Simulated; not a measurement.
All-electron atom: At44+ in [Kr] 4d5.

Calculated with a radial shooting solver on a logarithmic mesh with Libxc functionals: non-relativistic Kohn-Sham, LDA (Slater exchange, Perdew-Wang correlation), spin-unpolarised, spherical densities, point nucleus; relativity is left out, which matters for an element this heavy.

Energy parts (eV):
| part | energy |
|---|---|
| total | -543845.44 |
| kinetic | 543739.06 |
| electron-nucleus | -1200668.47 |
| Hartree | 120961.56 |
| exchange-correlation | -7877.59 |

Orbitals (lengths in bohr, moments of r in powers of bohr; r(90%) holds 90 % of the orbital's charge):
orbital  occ.  eigenvalue (eV)  r(90%)
1s          2        -87163.39  0.0316
2s          2        -16536.10   0.114
2p          6        -16026.54   0.102
3s          2        -5509.655   0.269
3p          6        -5270.999   0.261
3d         10        -4829.571   0.235
4s          2        -2547.615   0.518
4p          6        -2440.163   0.517
4d          5        -2247.768   0.509
5s          0        -1463.076   0.862
5p          0        -1410.693   0.870

The highest occupied level is 4d at -2247.8 eV. The electron density at the nucleus is 4.417e+05 e/bohr^3.

The run behind this took 0.1 s (wall time) on one thread (processor not recorded).
